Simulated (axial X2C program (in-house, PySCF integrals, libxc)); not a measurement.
**Curves of BrLrBr from open-shell CI on d0 s1 p(π)0**

Computed with an axial X2C code built on PySCF integrals: two-component X2C with atomic mean-field Coulomb and Gaunt terms, basis Br dyall-v3z, Lr dyall-v3z (cores contracted in-house). Orbitals come from Hartree–Fock averaged over the configuration Lr d0 s1 p(π)0; CI then distributes these electrons over the d, s, p(π) shells of Lr.

Scan along the symmetric stretch (R is each bond); masses Br 78.918 u, Lr 262.110 u, Br 78.918 u. Energies in cm⁻¹ from the lowest point; levels are followed by energy order within each Ω. Lowest level at 2.667 Å: 100% s1.

```csv
R (Å),(1)Ω=1/2,(1)Ω=3/2,(1)Ω=5/2
2.480,3506,20584,22730
2.574,747,17535,19741
2.667,0,16549,18820
2.774,862,17192,19539
2.880,2957,19129,21550
3.000,6285,22342,24844
3.147,11160,27159,29749
```

**Question.** Fit the curves (1)Ω=1/2, (1)Ω=3/2, (1)Ω=5/2 near their minima.

**Answer.** From the open-shell CI curves, Te from the lowest:

```tsv
level	Te (cm⁻¹)	Re (Å)	ωe (cm⁻¹)
(1)Ω=1/2	0	2.664	186.9
(1)Ω=3/2	16538	2.679	185.3
(1)Ω=5/2	18816	2.674	186.8
```

Without dynamic correlation distances can be off by several hundredths of an Å (long for ionic bonds, short for multiple bonds) and the wavenumbers are rough.

Dynamic correlation is missing, so gaps between terms are too wide and other configurations may lie lower; the lowest level listed is that of this model, not necessarily the ground state. For d shells the ligand-field splittings (σ, π, δ) and their order can be off by a thousand cm⁻¹ or more. At most 6 roots were kept for each Ω > 0 (twice that for Ω = 0) within 3.2 eV of the lowest, so higher up levels can be missing between those listed; levels with Ω > 0 are doubly degenerate and listed once, Ω = 0 levels singly. States that fill the shells left empty in the average are placed too high. The molecule was held linear; bending was not examined.

Timing: 9 timed runs behind this (inputs of 3 atoms) took 8.5 s to 3.5 min of wall time each (median 14 s), on one thread of Intel Xeon Platinum 8488C (Sapphire Rapids). The hosts were shared with other jobs, which can slow a run.
